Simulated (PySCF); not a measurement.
C2H8ClNSi, SMILES C[C@H](N)[SiH2]Cl.

The structure is a stationary point at B3LYP-D3(BJ)/def2-SVP. The structure was generated by enumeration; whether it is a known compound was not checked. The values are those of a single conformer.

Vertical ionisation energy (IE) and electron affinity (EA) in eV. Rows of orbital energies are one-electron estimates. Where ΔSCF, EOM or ADC give a negative EA the extra electron is unbound and the value depends on the basis.

```csv
level,IE,EA
"−ε(HOMO), −ε(LUMO), PBE0/def2-TZVP (PySCF)",___,___
"−ε(HOMO), −ε(LUMO), PBE/def2-TZVP (PySCF)",5.62,0.70
```

Q: Fill in the missing entries. (An estimate is asked for; the answer gives what the named calculation found.)

A: 
- −ε(HOMO), −ε(LUMO), PBE0/def2-TZVP (PySCF), IE: 7.06
- −ε(HOMO), −ε(LUMO), PBE0/def2-TZVP (PySCF), EA: -0.20
